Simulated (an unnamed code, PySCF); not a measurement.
Stretching the Mg1–H2 bond in FHMg (SMILES [F][MgH]) (multiplicity 1 held, fragments rigid). Energies count from the point at 1.682 Å.
Geometry at that point (charge 0, multiplicity 1):
```xyz
3

Mg     0.0000     0.0000    -0.6440
H      0.0000     0.0000    -2.3255
F      0.0000     0.0000     1.1170
```

Restricted levels (R-, RO-) in cc, def2 and unpolarised 6-31G sets keep to the state of the molecule at rest. U- levels take the lowest unrestricted solution at each point, which mixes spins at long bonds. Active spaces are followed from a long bond inwards. Levels need not reach the same state.

Cores are frozen in the correlated methods. Rows in 6-31G* carry no dispersion term and start afresh at each structure (6-31G* with six Cartesian d functions). MP2/6-31G* freezes PySCF's default core, which is smaller on s-block atoms.

Codes used: the unnamed code with Gaussian orbitals; PySCF for 6-31G* rows.

| level | energy at R = 5.381 Å (kcal/mol) |
|---|---|
| U-HF/6-31G* | 48.80 |
| R-HF/def2-TZVPPD | 133.40 |
| R-MP2/6-31G* | 91.54 |
| R-SCS-MP2/def2-TZVPPD | 93.39 |
| U-SCS-MP2/def2-TZVPPD | 69.62 |
| R-CCSD(T)/def2-TZVPPD | 68.15 |
| SC-NEVPT2 on CASSCF(2,2)/def2-TZVPPD | ___ |
| FIC-MRCISD on CASSCF(2,2)/def2-TZVPPD | 68.87 |
| FIC-MRCISD+Q on CASSCF(2,2)/def2-TZVPPD | 70.57 |

On the last points of a bond-breaking curve restricted coupled cluster can end too high or turn over, which is a failure of the method, so the R-CCSD(T) value here should not be read as the bond's true energy.

Question: Complete the blanks.

Answer: 
- SC-NEVPT2 on CASSCF(2,2)/def2-TZVPPD, energy at R = 5.381 Å (kcal/mol): 66.32

Doubts at one or more of the structures used: a spin-contaminated determinant (U-HF/6-31G*, U-SCS-MP2/def2-TZVPPD); a restricted determinant that unrestricted orbitals would lower (R-HF/def2-TZVPPD, R-MP2/6-31G*, R-SCS-MP2/def2-TZVPPD, R-CCSD(T)/def2-TZVPPD); other coupled-cluster roots lie near (R-CCSD(T)/def2-TZVPPD); T1 above 0.05 (R-CCSD(T)/def2-TZVPPD).
